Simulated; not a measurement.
Reaction (substitution at a C–Sb bond): `[SH][GaH][CH2][SbH2]` + H–F → `F[CH2][GaH][SH]` + stibine

Program: an electronic-structure code. Geometries: PBE0-D4/def2-TZVP. ΔE: electronic, gas phase. CCSD(T)/CBS adds triple-zeta CCSD(T) − MP2 to the extrapolated MP2 energy (def2 sets, frozen cores). This one scheme is used for every species. def2 core potentials past Kr. For Ga, Sb outer-core shells are correlated without core-valence functions, which leaves a few kJ/mol of doubt a bond. Scalar relativity is left out up to krypton. Each species was taken in one conformer, which may not be the lowest.

| species | CCSD(T)/CBS(def2) energy (Eh) |
| --- | --- |
| `[SH][GaH][CH2][SbH2]` | -2603.41620 |
| H–F | -100.39570 |
| `F[CH2][GaH][SH]` | -2461.98086 |
| `[SbH3]` | -241.78682 |

**Question.** Work out ΔE.

**Answer.** ΔE = (-2461.98086) + (-241.78682) − (-2603.41620) − (-100.39570) = 0.04422 Eh = +27.7 kcal/mol.

Largest T1 diagnostic among the species: 0.014.

In def2-TZVPP, CCSD(T) changes the Hartree–Fock value by +8.5 kcal/mol (the triples alone add +1.2 kcal/mol) and MP2 changes it by +13.3 kcal/mol. The D4 term adds +3.5 kcal/mol with B3LYP and +1.9 kcal/mol with PBE0; it sums over pairs of atoms, weighted by their polarisabilities, and B3LYP, whose exchange is more repulsive, gets the larger term.

B3LYP here is the variant with VWN-RPA as its local correlation; programs differ in this.

Wall-clock times of runs on species here (2 to 10 atoms): PBE0-D4/def2-TZVPP single point (4 runs), 0.15 to 6 s each; PBE0-D4/def2-TZVP vibrational analysis (3 runs), 1.2 s to 4.4 min each; PBE0-D4/def2-TZVP relaxation (4 runs), 0.76 s to 2.9 min each; CCSD(T)/def2-TZVPP single point (4 runs), 0.25 s to 6.9 min each. They ran on 2 to 4 threads of AMD EPYC 9B45 or Arm Neoverse V1 (where recorded). Some hosts were shared, and the program was a development build.
